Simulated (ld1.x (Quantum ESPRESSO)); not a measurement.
**What the settings do to the TM potential of berkelium**

Base potential:

| Item | Value |
| --- | --- |
| Element | Bk (Z = 97) |
| Generator | ld1.x (Quantum ESPRESSO) 7.5 |
| Type | norm-conserving Troullier–Martins (Kleinman–Bylander form) |
| Functional | PBEsol |
| Relativity | scalar-relativistic |
| Frozen core | [Xe] 4f14 5d10 6s2 |
| Valence charge | 17 |
| Reference configuration | 5f9 6p6 6d0 7s1 7p0 (charge +1) |
| Partial waves | 6p (bound): rc 2.55 bohr; 6d (bound, empty): rc 4.15 bohr; 5f (bound): rc 1.55 bohr; 7s (bound): rc 2.55 bohr |
| Local potential | the s channel |
| Core correction | a·sin(br)/r model core, default radius (core density twice the valence density) |

Cutoffs, loose and tight: the cutoffs (Ry, on a coarse ladder) from which the occupation-weighted sum of valence levels, in a spherical-Bessel basis at the reference potential, stays within 10 and 1 mRy of its value at 400 Ry. They do not see the model core or the augmentation charge, which bear on the density cutoff. Test errors are all-electron minus pseudo excitation energies from the reference, over the configurations 5f9 6p6 6d0 7s2 7p0; 5f9 6p6 6d0 7s0 7p0; 5f8 6p6 6d0 7s0 7p0; 5f9 6p5 6d0 7s2 7p0; 5f7 6p6 6d0 7s0 7p0; 5f9 6p6 6d0 7s1 7p1; 5f8 6p6 6d0 7s2 7p0. A dash means not determined; rows that change the core or the reference have their own tests. The largest error is taken over the tests solved by every variant that gives reliable tests at all: 5f7 6p6 6d0 7s0 7p0; 5f8 6p6 6d0 7s0 7p0; 5f9 6p6 6d0 7s0 7p0; 5f9 6p6 6d0 7s2 7p0.

A true bound ghost makes a file unfit for plane-wave use even where its test errors are small: the radial tests pick states by their node count and pass the ghost by. Where a test does run into it, the solver fails or the error is huge.

| change | outcome | cutoff, loose | cutoff, tight | bound ghosts | largest test error (meV) |
| --- | --- | --- | --- | --- | --- |
| base | generated | 120 Ry | 180 Ry | none | -1748 |
| all radii but the core radius scaled by about 0.77 (s 1.96, p 1.96, d 3.20, f 1.20 bohr) | generated | 160 Ry | 200 Ry | s (extra level of the local part) | -2741 |
| all radii but the core radius scaled by about 0.88 (s 2.24, p 2.24, d 3.64, f 1.36 bohr) | generated | 140 Ry | 160 Ry | s (extra level of the local part) | -2103 |
| all radii but the core radius scaled by about 1.39 (s 3.54, p 3.54, d 5.76, f 2.16 bohr) | generated | 80 Ry | 120 Ry | none | -1037 |

Task: What comes out with this change to the base: all radii but the core radius scaled by about 1.19 (s 3.02, p 3.02, d 4.92, f 1.84 bohr)?

Result: outcome: generated; cutoff, loose: 100 Ry; cutoff, tight: 160 Ry; bound ghosts: none; largest test error (meV): -1398.

Task: What comes out with this change to the base: all radii but the core radius scaled by about 1.28 (s 3.28, p 3.28, d 5.32, f 1.98 bohr)?

Result: outcome: generated; cutoff, loose: 100 Ry; cutoff, tight: 140 Ry; bound ghosts: none; largest test error (meV): -1242.

Task: What comes out with this change to the base: all radii but the core radius scaled by about 1.09 (s 2.78, p 2.78, d 4.52, f 1.70 bohr)?

Result: outcome: generated; cutoff, loose: 110 Ry; cutoff, tight: 160 Ry; bound ghosts: none; largest test error (meV): -1569.

Reading the sweep of the scale of all radii but the core radius (base = 1) (base included, trends over the rows without a ghost): The loose cutoff falls from 120 Ry at 1 to 80 Ry at 1.39. A larger radius leaves more room for a smooth pseudo-wave, so fewer plane waves are needed; a smaller one forces it to follow the all-electron wave where it bends sharply. The median size of the test errors (rows with all tests solved) is not monotonic: lowest 143.5 meV at 1, highest 235.9 meV at 1.28. Bound ghosts are found at 0.77, 0.88.

Time and hardware: 7 timed runs behind this took 2.2 to 3.1 s of wall time each (median 2.2 s), on one thread (processor not recorded).
